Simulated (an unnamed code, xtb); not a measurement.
One start, two levels: C2H6ClSi (intended: SMILES C[Si](C)Cl), torsions set: C1-Si2-C3-H8 = 60 deg, H5-C1-Si2-C3 = -60 deg.

```xyz
10

C      1.2409    -0.9798    -0.2524
Si     0.2892     0.6490    -0.5279
C     -1.4996     0.5485     0.1201
Cl     1.2605     2.1492     0.4920
H      1.3027    -1.2437     0.7987
H      2.2538    -0.9030    -0.6352
H      0.7459    -1.8006    -0.7687
H     -1.5066     0.3387     1.1881
H     -2.0325     1.4806    -0.0354
H     -2.0545    -0.2388    -0.3791
```
Charge 0, spin multiplicity 2.

With GFN2-xTB in xtb 6.7.1 the first stationary point (minimum) lies 0.06 kcal/mol below the start; the intended bonds are there; point group Cs.

Q: What does PBE0/def2-TZVP, unrestricted (unnamed code) give from the same start?

A: The same connectivity: the first stationary point (minimum) lies 0.77 kcal/mol below the start; the intended bonds are there; point group Cs.
Bond lengths (Å): C1–Si2 1.871, C1–H5 1.095, C1–H6 1.091, C1–H7 1.093, Si2–C3 1.871, Si2–Cl4 2.076, C3–H8 1.095, C3–H9 1.091, C3–H10 1.093; angles (°): Si2–C1–H5 110.2, Si2–C1–H6 111.0, Si2–C1–H7 110.1, H5–C1–H6 108.4, H5–C1–H7 108.6, H6–C1–H7 108.5, C1–Si2–C3 112.4, C1–Si2–Cl4 108.2, C3–Si2–Cl4 108.2, Si2–C3–H8 110.2, Si2–C3–H9 111.0, Si2–C3–H10 110.2, H8–C3–H9 108.4, H8–C3–H10 108.6 (the first ones only). GFN2-xTB: This xTB method has no spin polarisation; the multiplicity only sets the occupations.
PBE0: <S²> = 0.75. Bonds are judged by distance (1.2 times the sum of covalent radii, 1.32 for bridging hydrogen, 1.5 where pieces are held stiffly; atoms across a flat four-ring of two O, N, S or halogen bridges, and doubly bridged s-block atoms, are not joined).
